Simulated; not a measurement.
The lawrencium ion Lr2+ inside a hard spherical wall (all orbitals vanish at R), configuration held at [Rn] 5f14 7s1 and not refilled when levels cross. Calculated with a radial shooting solver on a logarithmic mesh with Libxc functionals: scalar-relativistic Kohn-Sham, r2SCAN, spin-polarised, spherical densities, finite nucleus; open shells are filled with parallel spins first (spin-orbit coupling, left out, can overturn this in heavy ions); meta-GGA in the generalised Kohn-Sham scheme; Fermi nuclear charge, rms radius 5.95 fm (estimated from 0.836 A^(1/3) + 0.57 fm). Eigenvalues in eV for spin up, with the zero of energy where the potential of the charges vanishes at infinity; a dash marks a level that is unbound or too diffuse for the functional's potential to be trusted. A positive occupied level is held by the wall or, in an anion where self-interaction has pushed it up, behind a barrier. The pressure on the wall is -dE/dV.

R (bohr)  E (hartree)  kinetic (hartree)    e(6s)    e(6p)    e(5f)    e(7s)  e(6d, empty)  e(7p, empty)  pressure (GPa)
free      -37495.9036          46614.408  -88.688  -47.144  -28.563  -18.721       -15.590       -11.538               0
20        -37495.9036          46614.408  -88.688  -47.144  -28.563  -18.721       -15.590       -11.538        < 0.0001
15        -37495.9036          46614.408  -88.688  -47.144  -28.563  -18.721       -15.590       -11.538        < 0.0001
10        -37495.9036          46614.408  -88.688  -47.144  -28.562  -18.721       -15.590       -11.530        0.000275
6         -37495.8947          46614.500  -88.462  -46.932  -28.340  -18.382       -15.334       -10.175           0.935
5         -37495.8606          46614.749  -87.990  -46.501  -27.871  -17.286       -14.672        -7.262            6.21
4         -37495.6975          46615.722  -86.662  -45.316  -26.505  -12.846       -12.377         1.898            48.9
3.5       -37495.4190          46617.299  -85.002  -43.743  -24.702   -6.484        -9.247        12.968             167
3         -37494.6396          46621.538  -81.389  -39.941  -20.603    7.887        -2.253        35.111             678
2         -37482.6227          46676.540  -48.802    2.101   14.773   136.98        62.372        201.31           20900
1.5       -37437.4879          46854.432   42.161   124.25   90.343   433.93        224.49        547.49          198000

Cost: 11 timed runs behind this took 0.21 to 0.26 s of wall time each (median 0.25 s), on one thread (processor not recorded).
